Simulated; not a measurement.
Cm III, configuration [Rn] 5f7 7s1 (not the ground configuration).

Calculated with a radial shooting solver on a logarithmic mesh with Libxc functionals: Dirac Kohn-Sham, PBEsol, spin-unpolarised, spherical densities, point nucleus; open shells fill j = l - 1/2 first.

Energy parts (eV):
part                       energy
total                  -853303.65
kinetic                1074556.90
electron-nucleus      -2228451.09
Hartree                 314484.24
exchange-correlation    -13893.69

Orbitals (lengths in bohr, moments of r in powers of bohr; r(max) is where P^2 peaks; r(90%) holds 90 % of the orbital's charge):
orbital  occ.  eigenvalue (eV)    r(max)  r(90%)      <r^2>  small-component weight
1s1/2       2        -128617.0  0.007487  0.0238  0.0002310                1.41e-01
2s1/2       2        -24429.73   0.04539  0.0839   0.003381                3.36e-02
2p1/2       2        -23580.83   0.03201  0.0724   0.002309                3.37e-02
2p3/2       4        -18838.64   0.04149  0.0868   0.003470                2.79e-02
3s1/2       2        -6263.643    0.1285   0.204    0.02192                1.16e-02
3p1/2       2        -5879.406    0.1186   0.196    0.01961                1.15e-02
3p3/2       4        -4774.424    0.1374   0.223    0.02569                9.84e-03
3d3/2       4        -4179.553    0.1053   0.199    0.01917                9.74e-03
3d5/2       6        -3961.160    0.1102   0.206    0.02077                9.33e-03
4s1/2       2        -1648.548    0.2853   0.428     0.1007                4.28e-03
4p1/2       2        -1473.659    0.2809   0.429     0.1000                4.17e-03
4p3/2       4        -1179.282    0.3168   0.482     0.1266                3.52e-03
4d3/2       4        -905.0801    0.3038   0.487     0.1245                3.30e-03
4d5/2       6        -851.8124    0.3139   0.502     0.1328                3.15e-03
4f5/2       6        -490.6477    0.2642   0.501     0.1233                2.81e-03
4f7/2       8        -476.2651    0.2685   0.509     0.1272                2.75e-03
5s1/2       2        -387.1679    0.5859   0.865     0.4210                1.44e-03
5p1/2       2        -317.1409    0.6004   0.903     0.4532                1.33e-03
5p3/2       4        -243.7111    0.6733    1.02     0.5742                1.10e-03
5d3/2       4        -141.8656    0.7193    1.15     0.7092                8.93e-04
5d5/2       6        -130.9269    0.7427    1.19     0.7600                8.41e-04
5f5/2       6         -22.5547    0.9121    1.92      1.758                4.22e-04
5f7/2       1         -21.1539    0.9304    1.98      1.870                4.02e-04
6s1/2       2         -71.1026     1.234    1.91      2.022                3.53e-04
6p1/2       2         -50.3734     1.340    2.15      2.510                2.84e-04
6p3/2       4         -38.3194     1.540    2.50      3.381                2.10e-04
7s1/2       1         -16.6309     2.955    4.65      11.87                6.17e-05

The highest occupied level is 7s1/2 at -16.631 eV. The density falls to 0.001 e/bohr^3 at r = 4.25 bohr.

Run on one thread of a shared host, so times are rough (Arm Neoverse V2): 0.22 s of CPU time, 0.22 s wall, 15 iterations on 2626 mesh points.
